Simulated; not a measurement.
Program: an electronic-structure code. Geometries: PBE0-D4/def2-TZVP. ΔE: electronic, gas phase. CCSD(T)/CBS is the MP2 limit (def2-TZVPP, def2-QZVPP) plus CCSD(T) − MP2 in def2-TZVPP, frozen cores. This one scheme is used for every species. Functionals use def2-TZVPP. For Ge outer-core shells are correlated without core-valence functions, which leaves a few kJ/mol of doubt a bond. Scalar relativity is left out up to krypton. One conformer a species, not always the lowest.

Reaction (ligand exchange at a Ge–C bond): `S=[CH][GeH3]` + `CCO` → `CC[O][GeH3]` + `C=S`

Problem. Is it downhill or uphill in electronic energy at CCSD(T)/CBS, and by how much? (Estimate.)

Solution. Computed: Downhill: ΔE = -34.7 kJ/mol.

Problem. What do these levels give: CAM-B3LYP, RPA@PBE/def2-TZVPP, HF/def2-SVP, HF/def2-TZVPP, MP2/def2-TZVPP, SCS-MP2/def2-QZVPP? (An estimate is asked.)

Solution. The calculation gave: CAM-B3LYP -40.5, RPA@PBE/def2-TZVPP -41.2, HF/def2-SVP -47.7, HF/def2-TZVPP -50.3, MP2/def2-TZVPP -37.5, SCS-MP2/def2-QZVPP -40.3 kJ/mol.

Largest T1 diagnostic among the species: 0.016.

Leaving LDA and LC-ωPBE aside and taking each functional with its dispersion term where it has one, the values, not all of them listed here, spread over 14.1 kJ/mol, from B97M-V to PBE-D4. At CCSD(T), def2-SVP lies −10.1 kJ/mol from the extrapolated value and def2-TZVPP −3.4 kJ/mol. From BLYP to BHLYP (50 % exact exchange), in def2-TZVPP and without D4, ΔE moves by −5.7 kJ/mol.

Wall-clock times of runs on species here (4 to 12 atoms): PBE-D4/def2-TZVPP single point (4 runs), 0.7 to 2.9 s each; PBE0-D4/def2-TZVP vibrational analysis (4 runs), 12 s to 2.9 min each. They ran on 2 to 4 threads of Arm Neoverse V1 (where recorded). Some hosts were shared, so the times are rough. The program was a development build.
